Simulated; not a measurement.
**Molecular dynamics, step by step**

C$_{3}$H$_{9}$Al, closed shell, SPW92/def2-SVPD. Settings (timestep in fs, temperature in K, friction in 1/fs; T counts 39 degrees of freedom, while the starting velocities carry no drift of the centre of mass, so T starts below the set value):

```yaml
hamiltonian: {xc: lda}
md: {n_steps: 40, timestep: 0.75, temperature: 500, ensemble: nvt_langevin, seed: 42, friction: 0.002, initial_velocities: maxwell_boltzmann}
```

Start, the saddle point found with PBE0-D4 in triple zeta (not stationary at another level):

```xyz
13
angstrom
Al 0.3144 -0.7086 1.5487
H -1.1354 -0.7152 0.7391
H 1.1363 -1.9901 1.1035
H 0.1051 -0.1136 3.0028
C 0.8744 0.8749 0.2493
C -0.3973 0.5445 -0.2303
C -0.5761 -0.2040 -1.5128
H 1.7431 0.5308 -0.3014
H 0.9971 1.7528 0.8720
H -1.2320 1.1653 0.0805
H 0.1788 -0.9849 -1.6200
H -1.5645 -0.6551 -1.5928
H -0.4439 0.5031 -2.3386
```

```csv
step,time (fs),potential energy less the start (meV),kinetic energy (meV),T (K)
0,0.00,0.0,775.6,462
2,1.50,235.9,563.6,335
4,3.00,308.6,526.8,313
6,4.50,298.8,534.4,318
8,6.00,496.5,324.2,193
10,7.50,566.3,245.8,146
12,9.00,372.9,419.8,250
14,10.50,218.8,566.3,337
16,12.00,379.2,399.6,238
18,13.50,454.8,323.3,192
20,15.00,290.9,474.2,282
22,16.50,295.9,487.2,290
24,18.00,396.1,380.1,226
26,19.50,356.9,411.1,245
28,21.00,270.8,473.1,282
30,22.50,377.4,378.4,225
32,24.00,522.9,235.6,140
34,25.50,390.6,384.4,229
36,27.00,314.9,449.9,268
38,28.50,421.9,348.7,208
40,30.00,467.3,302.2,180
```

Step 24, positions (Å) and forces (eV/Å):

| atom | x | y | z | Fx | Fy | Fz |
| --- | --- | --- | --- | --- | --- | --- |
| Al1 | 0.278 | -0.654 | 1.539 | -0.696 | -0.404 | 0.270 |
| H2 | -1.196 | -0.808 | 0.723 | 0.410 | 0.190 | 0.150 |
| H3 | 1.167 | -1.945 | 1.212 | -0.021 | 0.061 | 0.068 |
| H4 | -0.203 | 0.126 | 2.840 | 0.185 | -0.083 | 0.229 |
| C5 | 0.923 | 0.829 | 0.283 | 0.296 | 1.376 | 0.246 |
| C6 | -0.332 | 0.555 | -0.254 | -2.148 | -0.133 | -0.759 |
| C7 | -0.559 | -0.251 | -1.509 | 0.161 | -1.966 | -0.160 |
| H8 | 1.863 | 0.441 | -0.160 | -0.320 | -0.014 | -0.167 |
| H9 | 1.035 | 1.741 | 0.930 | -0.018 | -0.530 | -0.362 |
| H10 | -1.296 | 1.179 | -0.034 | 1.716 | -0.625 | 0.167 |
| H11 | 0.373 | -0.940 | -1.700 | -1.361 | 0.990 | 0.102 |
| H12 | -1.494 | -0.979 | -1.405 | 1.582 | 1.392 | -0.246 |
| H13 | -0.723 | 0.413 | -2.407 | 0.214 | -0.255 | 0.461 |

Last step (40):

Al1  (0.222, -0.633, 1.556)
H2  (-1.193, -0.683, 0.690)
H3  (1.193, -1.844, 1.355)
H4  (-0.063, 0.094, 2.877)
C5  (0.966, 0.876, 0.285)
C6  (-0.322, 0.507, -0.259)
C7  (-0.526, -0.285, -1.549)
H8  (1.831, 0.341, -0.164)
H9  (1.201, 1.768, 0.907)
H10  (-1.117, 1.213, 0.190)
H11  (0.481, -0.852, -1.756)
H12  (-1.386, -1.083, -1.463)
H13  (-0.729, 0.352, -2.459)
(Å)

Hardware: 4 CPU threads of an Arm Neoverse V1, shared host. Wall time about 47 s.
